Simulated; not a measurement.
Reactions of C₂H₉FSi₂ (`C[SiH]([SiH3])CF`).

Calculated with an electronic-structure code (gas phase, PBE0-D4/def2-TZVP geometries, no zero-point term in ΔE). CCSD(T)/CBS is the MP2 limit (def2-TZVPP, def2-QZVPP) plus CCSD(T) − MP2 in def2-TZVPP, frozen cores. This one scheme is used for every species. def2 core potentials past Kr. For I, Se outer-core shells are correlated without core-valence functions, which leaves a few kJ/mol of doubt a bond. Scalar relativity is left out up to krypton. Each species was taken in one conformer, which may not be the lowest.

```csv
reaction,CCSD(T)/CBS(def2) (eV)
`C[SiH]([SiH3])CF` → `CC(F)([SiH3])[SiH3]`,0.49
`C[SiH]([SiH3])CF` + H₂ → `C[SiH2]CF` + SiH₄,?
`C[SiH]([SiH3])CF` + `O[Si]1(Cl)CO1` → `[SiH3]O[Si]1(Cl)CO1` + `C[SiH2]CF`,?
`C[SiH]([SiH3])CF` + H₂O → `C[SiH](O)[SiH3]` + fluoromethane,-1.05
`C[SiH]([SiH3])CF` + `N[SiH3]` → `[SiH3]N[SiH3]` + `C[SiH2]CF`,-0.57
`C[SiH]([SiH3])CF` + `CB[SiH2]S` → `CB[SiH2]SC` + `FC[SiH2][SiH3]`,0.57
`C[SiH]([SiH3])CF` + `ClB(Cl)[SeH]` → `C[Se]B(Cl)Cl` + `FC[SiH2][SiH3]`,?
`C[SiH]([SiH3])CF` + HI → `C[SiH]([SiH3])I` + fluoromethane,-1.23
`C[SiH]([SiH3])CF` + HCl → `C[SiH](Cl)CF` + SiH₄,-1.12
`C[SiH]([SiH3])CF` + `O[SiH](O)[SiH3]` → `O[SiH]([SiH3])O[SiH3]` + `C[SiH2]CF`,-1.05
```

**Question.** Fill in the missing values. (Best estimate.)

**Answer.** Computed: `C[SiH]([SiH3])CF` + H₂ → `C[SiH2]CF` + SiH₄: -0.21 eV; `C[SiH]([SiH3])CF` + `O[Si]1(Cl)CO1` → `[SiH3]O[Si]1(Cl)CO1` + `C[SiH2]CF`: -1.07 eV; `C[SiH]([SiH3])CF` + `ClB(Cl)[SeH]` → `C[Se]B(Cl)Cl` + `FC[SiH2][SiH3]`: +0.40 eV.

Largest T1 diagnostic: 0.013, for `O[SiH]([SiH3])O[SiH3]`.

Wall-clock times of runs on species here (2 to 14 atoms): PBE0-D4/def2-TZVPP single point (23 runs), 0.05 to 10 s each on 2 to 4 threads; PBE0-D4/def2-TZVP vibrational analysis (17 runs), 0.15 s to 4.3 min each on 2 to 4 threads, plus one NVIDIA H100 GPU for 2 of the runs. They ran on various AMD EPYC, Arm Neoverse and Intel Xeon processors (where recorded). Some hosts and some GPUs were shared, so the times are rough. The program was a development build.
